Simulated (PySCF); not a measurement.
Al(H)2(Cl)(HOMe) (CH6AlClO), SMILES CO.[AlH2][Cl] (of its parts, which are bonded in the computed structure), neutral, multiplicity 1.

Coordinates come from a PBE0-D3(BJ)/def2-SVP optimisation.

Calculation: PySCF with TDA-M06-2X/def2-SVPD.

Vertical excitations. Isolated molecule, no solvent.

Computed UV-visible absorptions:
```
state  energy (eV)  λ (nm)      f                                                                 main pairs
-----  -----------  ------  -----  -------------------------------------------------------------------------
S1            6.20     200  0.009                                                             HOMO→LUMO 80 %
S2            7.11     174  0.001                         HOMO→LUMO+1 52 %, HOMO→LUMO+3 23 %, HOMO→LUMO 11 %
S3            7.44     167  0.002                       HOMO→LUMO+2 51 %, HOMO→LUMO+4 26 %, HOMO→LUMO+1 11 %
S4            7.61     163  0.091                                         HOMO−1→LUMO 60 %, HOMO−3→LUMO 18 %
S5            7.75     160  0.008                                                           HOMO−2→LUMO 61 %
S6            7.83     158  0.120                       HOMO→LUMO+4 41 %, HOMO→LUMO+3 25 %, HOMO→LUMO+1 10 %
S7            7.92     157  0.005                                         HOMO−3→LUMO 57 %, HOMO−1→LUMO 19 %
S8            8.10     153  0.063                                     HOMO−1→LUMO+1 51 %, HOMO−1→LUMO+3 19 %
S9            8.20     151  0.049     HOMO→LUMO+3 34 %, HOMO→LUMO+2 26 %, HOMO→LUMO+4 14 %, HOMO→LUMO+1 10 %
S10           8.32     149  0.122                    HOMO−2→LUMO+1 41 %, HOMO−2→LUMO+3 18 %, HOMO→LUMO+5 9 %
T1            5.99     207      0                                           HOMO→LUMO 63 %, HOMO→LUMO+1 16 %
T2            6.88     180      0                         HOMO→LUMO+1 33 %, HOMO→LUMO+3 27 %, HOMO→LUMO 21 %
T3            7.01     177      0                          HOMO→LUMO+4 46 %, HOMO→LUMO+2 27 %, HOMO→LUMO 8 %
T4            7.22     172      0  HOMO−1→LUMO 33 %, HOMO−3→LUMO 18 %, HOMO−1→LUMO+1 10 %, HOMO−3→LUMO+1 6 %
```
Triplets are in the Tamm–Dancoff approximation.
